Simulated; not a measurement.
Start from `C[C@@]12CCC[C@@H]1C2` and change one atom or group to get `C1C[C@@H]2C[C@@H]2C1`.

PBE0-D4/def2-TZVP geometries, multiplicity 1.

```json
{"property": "vertical ionisation energy (CCSD(T)/CBS(def2)) / eV", "`C[C@@]12CCC[C@@H]1C2`": "9.58"}
{"property": "HOMO–LUMO gap (PBE/def2-TZVPP) / eV", "`C[C@@]12CCC[C@@H]1C2`": "6.52"}
{"property": "LUMO energy (PBE/def2-TZVPP) / eV", "`C[C@@]12CCC[C@@H]1C2`": "0.46"}
{"property": "size of the dipole moment (PBE/def2-TZVPP) / D", "`C[C@@]12CCC[C@@H]1C2`": "0.17"}
{"property": "HOMO–LUMO gap (PBE0/def2-TZVPP) / eV", "`C[C@@]12CCC[C@@H]1C2`": "8.55"}
{"property": "HOMO energy (ωB97M-V/def2-TZVPP) / eV", "`C[C@@]12CCC[C@@H]1C2`": "-9.54"}
```

Q: Give the same properties after the change, and the shifts. (An estimate is asked.)

A: the program gave:
| property | `C1C[C@@H]2C[C@@H]2C1` | shift |
| --- | --- | --- |
| vertical ionisation energy (CCSD(T)/CBS(def2)) / eV | 9.94 | 0.36 |
| HOMO–LUMO gap (PBE/def2-TZVPP) / eV | 6.82 | 0.30 |
| LUMO energy (PBE/def2-TZVPP) / eV | 0.53 | 0.07 |
| size of the dipole moment (PBE/def2-TZVPP) / D | 0.19 | 0.02 |
| HOMO–LUMO gap (PBE0/def2-TZVPP) / eV | 8.88 | 0.33 |
| HOMO energy (ωB97M-V/def2-TZVPP) / eV | -9.82 | -0.28 |

With PBE0 the HOMO falls by 0.25 eV and the LUMO rises by 0.08 eV, so the gap widens by about 0.33 eV. PBE moves the HOMO by -0.23 eV and ωB97M-V by -0.28 eV. Dipoles are sizes alone; their direction can turn.

Positive LUMOs are unbound, so they and the gaps depend on the basis.

Wall times of runs on species here (16 to 19 atoms): PBE0-D4/def2-TZVPP single point (2 runs), 5.5 to 13 s each; B97M-V/def2-TZVPP single point (2 runs), 7.5 to 12 s each; CCSD(T)/def2-TZVPP single point (2 runs), 15 to 17 s each; PBE0-D4/def2-TZVP vibrational analysis, 2.2 min. They ran on one NVIDIA H100 GPU, with 2 threads of AMD EPYC 7R13. The hosts and some GPUs were shared, so the times are rough. The program was a development build.
